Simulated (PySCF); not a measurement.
## Computed structure and properties of Gd(CH3)3

System: Gd(CH3)3 (singlet in the valence; each metal's 4f electrons, 7 of them, lie in its core potential, out of spins and levels); start: displaced along the imaginary mode (C3). Method: PySCF 2.14.0, RKS TPSS, Gd lcecp-1-SVP with ECP53, C def2-SVP, H def2-SVP; non-relativistic Hamiltonian with scalar-relativistic core potentials where named; density fitting; no spin-orbit coupling.

Input of the relaxation:

```python
mol = gto.M(atom='''
Gd     0.00000    -0.00000     0.03028
C      2.43233    -0.02031    -0.10710
H      2.85524     0.64313    -0.90984
H      2.86192     0.38522     0.85318
H      2.90509    -1.02768    -0.25000
C     -1.19858     2.11662    -0.10710
H     -1.98459     2.15114    -0.90984
H     -1.76457     2.28589     0.85318
H     -0.56255     3.02972    -0.25000
C     -1.23375    -2.09631    -0.10710
H     -0.87065    -2.79427    -0.90984
H     -1.09735    -2.67111     0.85318
H     -2.34254    -2.00204    -0.25000''',
    basis={'Gd': 'lcecp-1-SVP', 'C': 'def2-SVP', 'H': 'def2-SVP'},
    ecp={'Gd': 'lcecp-1-SVP'},
    charge=0, spin=0)
mf = dft.RKS(mol, xc='TPSS')
mf.grids.atom_grid = (50, 194)  # f atoms: unpruned, at least (60, 302)
mf = mf.density_fit()  # fitting sets: Gd AutoAux, C def2-universal-JKFIT, H def2-universal-JKFIT
mf.conv_tol = 1e-08; mf.max_cycle = 55
mf.kernel(dm0)  # dm0: converged density of the start geometry
# quasi-Newton relaxation in Cartesian coordinates to a largest gradient under 0.00045 Eh/bohr, steps kept in the point group
```

Run from Python with OMP_NUM_THREADS=2; the lines above give its settings. Where DIIS fails, smearing, a level shift and second-order steps follow.
It took 4 min on 2 threads of Arm Neoverse N1, on a shared host, from the converged density of the start.

Course of the relaxation:

```
step  energy above end (eV)  largest force component within the symmetry (eV/Å)
   0                 0.1597                                               0.291
   1                 0.1395                                               0.124
   2                 0.1282                                               0.146
   3                 0.1144                                               0.143
   4                 0.0995                                               0.108
   5                 0.0757                                               0.311
   6                 0.0634                                               0.086
   7                 0.0494                                               0.068
  12                 0.0026                                               0.078
  13                 0.0003                                               0.056
  14                 0.0002                                               0.029
  15                -0.0001                                               0.013
  16                 0.0000                                               0.020
  17                 0.0000                                               0.009
```
(The steps between are left out.)

Relaxed geometry (C3):

```xyz
13

Gd    0.0000    0.0000    0.8321
C     2.2407    0.0005   -0.0463
H     2.3393    0.7158   -0.8921
H     3.0180    0.2951    0.6954
H     2.5428   -0.9955   -0.4380
C    -1.1208    1.9402   -0.0463
H    -1.7896    1.6680   -0.8921
H    -1.7646    2.4661    0.6954
H    -0.4092    2.6999   -0.4380
C    -1.1199   -1.9407   -0.0463
H    -0.5497   -2.3838   -0.8921
H    -1.2534   -2.7612    0.6954
H    -2.1335   -1.7043   -0.4380
```

| contact | Å |
| --- | --- |
| Gd1–C2 (CH3) | 2.407 |
| Gd1–C6 (CH3) | 2.407 |
| Gd1–C10 (CH3) | 2.407 |

On the finer grid (75, 302):

```yaml
HOMO: -5.03 eV
LUMO: -2.15 eV
Dipole_about_the_centre_of_mass: 4.38 D
Set_of_Mulliken_populations_of_Gd1_outside_the_core_potential: s 2.45, p 6.16, d 1.30, f 0.03
D3_BJ_dispersion_energy_not_in_the_energies: -0.303 eV
```

```json
{"atom": "Gd1", "Mulliken (e)": "1.06", "Löwdin (e)": "0.73", "spin (e)": "0.00"}
{"atom": "C2", "Mulliken (e)": "-0.49", "Löwdin (e)": "-0.37", "spin (e)": "0.00"}
{"atom": "H3", "Mulliken (e)": "0.05", "Löwdin (e)": "0.04", "spin (e)": "0.00"}
{"atom": "H4", "Mulliken (e)": "0.03", "Löwdin (e)": "0.04", "spin (e)": "0.00"}
{"atom": "H5", "Mulliken (e)": "0.05", "Löwdin (e)": "0.04", "spin (e)": "0.00"}
{"atom": "C6", "Mulliken (e)": "-0.49", "Löwdin (e)": "-0.37", "spin (e)": "0.00"}
{"atom": "H7", "Mulliken (e)": "0.05", "Löwdin (e)": "0.04", "spin (e)": "0.00"}
{"atom": "H8", "Mulliken (e)": "0.03", "Löwdin (e)": "0.04", "spin (e)": "0.00"}
{"atom": "H9", "Mulliken (e)": "0.05", "Löwdin (e)": "0.04", "spin (e)": "0.00"}
{"atom": "C10", "Mulliken (e)": "-0.49", "Löwdin (e)": "-0.37", "spin (e)": "0.00"}
{"atom": "H11", "Mulliken (e)": "0.05", "Löwdin (e)": "0.04", "spin (e)": "0.00"}
{"atom": "H12", "Mulliken (e)": "0.03", "Löwdin (e)": "0.04", "spin (e)": "0.00"}
{"atom": "H13", "Mulliken (e)": "0.05", "Löwdin (e)": "0.04", "spin (e)": "0.00"}
```

The 4f levels lie in the core potential and are missing. Their spin isn't counted.

No frequency check is given for this geometry.

Taking off one CH3 (charge -1, singlet; the rest: singlet) in vacuum, both parts rigid, costs 9.30 eV; the small basis without counterpoise inflates it. Most of it is the attraction of opposite charges; other ways to part are cheaper, and one spin state was tried for the rest.

Rigid scan of CH3 along the line from its metal:

distance to C2 (Å), energy (eV) and a bar:
```
     2.11      0.546 #######
     2.21      0.213 ###
     2.31      0.047 #
     2.41      0.000 
     2.51      0.037 
     2.61      0.132 ##
     2.81      0.427 #####
     3.11      0.971 ############
     3.51      1.678 #####################
     4.01      2.401 ##############################
```

One start shape was tried, so this needn't be the lowest isomer.

An lcecp potential fixes the number of 4f electrons, so in runs with it no electron can move into or out of that shell.
